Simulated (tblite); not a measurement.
Parent: `[NH2:1][Si@H:2]([PH2:3])[CH2:4][CH2:5][SiH3:6]` with H–N1–Si2–P3 -49° and 171°, N1–Si2–P3–H 158° and 65°, N1–Si2–C4–C5 161°, Si2–C4–C5–Si6 -177°, C2H12NPSi2.

Computed geometry: GFN2-xTB, gas phase. One conformer each, not checked by frequencies here.

```
coordinate of the parent    value
                  N1–Si2  1.724 Å
                  Si2–P3  2.247 Å
                  Si2–C4  1.903 Å
                   C4–C5  1.527 Å
                  C5–Si6  1.901 Å
               N1–Si2–P3   105.1°
               N1–Si2–C4   108.0°
               P3–Si2–C4   107.9°
               Si2–C4–C5   111.9°
               C4–C5–Si6   112.8°
```

Problem. How does the shared frame change in `[CH3:1][NH:2][Si@@:3]([NH2:4])([PH2:5])[CH2:6][CH2:7][SiH3:8]` with C1–N2–Si3–N4 64°, N2–Si3–N4–H 65° and -75°, N2–Si3–P5–H -150° and -57°, N2–Si3–C6–C7 -160°, Si3–C6–C7–Si8 178°, C3H15N2PSi2? Atoms pair as N1 = N4, Si2 = Si3, P3 = P5, C4 = C6, C5 = C7, Si6 = Si8 (parent first).

Solution. 
```json
{"parent": "N1–Si2", "relative": "N4–Si3", "value in the relative": "1.732 Å", "change": "+0.008"}
{"parent": "Si2–P3", "relative": "Si3–P5", "value in the relative": "2.251 Å", "change": "+0.004"}
{"parent": "Si2–C4", "relative": "Si3–C6", "value in the relative": "1.913 Å", "change": "+0.010"}
{"parent": "C4–C5", "relative": "C6–C7", "value in the relative": "1.528 Å", "change": "+0.001"}
{"parent": "C5–Si6", "relative": "C7–Si8", "value in the relative": "1.899 Å", "change": "-0.002"}
{"parent": "N1–Si2–P3", "relative": "N4–Si3–P5", "value in the relative": "111.2°", "change": "+6.1"}
{"parent": "N1–Si2–C4", "relative": "N4–Si3–C6", "value in the relative": "105.2°", "change": "-2.8"}
{"parent": "P3–Si2–C4", "relative": "P5–Si3–C6", "value in the relative": "108.1°", "change": "+0.2"}
{"parent": "Si2–C4–C5", "relative": "Si3–C6–C7", "value in the relative": "112.2°", "change": "+0.3"}
{"parent": "C4–C5–Si6", "relative": "C6–C7–Si8", "value in the relative": "112.6°", "change": "-0.2"}
```

Of the parent's bonds, Si2–C4 changes most (+0.010 Å). Bonds of the relative outside the shared frame: C1–N2 1.444, N2–Si3 1.733 Å. Point group C1 → C1.

Cost: of two timed runs behind this (GFN2-xTB geometry optimisation; inputs of 18 to 23 atoms), the shorter took 2.7 s of wall time and the longer 2.9 s, on one thread of Arm Neoverse N1. The hosts were shared with other jobs, which can slow a run.
